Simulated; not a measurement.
`[NH2][In]([NH2])[OH]`. Total charge 0; spin multiplicity 1. In takes the def2 core potential.

Z-matrix (Å, degrees):
```
N
In 1 2.022
H 1 1.010 2 116.2
H 1 1.011 2 115.5 3 128.6
N 2 2.014 1 126.9 3 31.6
O 2 1.990 1 118.4 3 -160.6
H 5 1.010 2 116.8 1 -39.6
H 5 1.011 2 114.4 1 -168.2
H 6 0.959 2 113.4 1 -0.4
```

Question: List the harmonic frequencies (cm⁻¹, unscaled) at PBE0-D4/def2-TZVP. (Estimate.)

Answer: The calculation gave: 111, 126, 148, 198, 262, 267, 430, 452, 591, 603, 625, 750, 808, 816, 1553, 1563, 3560, 3563, 3660, 3664, 3901.

Question: Is this a minimum?

Answer: Yes, all 21 modes are real.

Question: Give the ideal-gas thermochemistry at 298.15 K and 1 bar (rigid rotor, harmonic oscillator; point group C1, symmetry number 1).

Answer: Zero-point energy 165.4 kJ/mol; H(298) − E = 187.9 kJ/mol; entropy 357.2 J/(mol·K), of which translation 172.4, rotation 109.5, vibration 75.3; G(298) − E = 81.4 kJ/mol.

Question: And at 400, 500, 600, 800 and 1000 K?

Answer: 
```json
{"T (K)": "400", "H − E (kJ/mol)": "200.2", "S (J/mol/K)": "392.5", "G − E (kJ/mol)": "43.2"}
{"T (K)": "500", "H − E (kJ/mol)": "213.4", "S (J/mol/K)": "421.9", "G − E (kJ/mol)": "2.4"}
{"T (K)": "600", "H − E (kJ/mol)": "227.4", "S (J/mol/K)": "447.4", "G − E (kJ/mol)": "-41.1"}
{"T (K)": "800", "H − E (kJ/mol)": "257.1", "S (J/mol/K)": "490.1", "G − E (kJ/mol)": "-135.0"}
{"T (K)": "1000", "H − E (kJ/mol)": "288.7", "S (J/mol/K)": "525.3", "G − E (kJ/mol)": "-236.6"}
```

Wall times of runs on this molecule (9 atoms): PBE0-D4/def2-TZVP relaxation, 1.9 min; PBE0-D4/def2-TZVP vibrational analysis, 7.2 min. They ran on 4 threads of AMD EPYC. The hosts were shared with other jobs. The program was a development build.
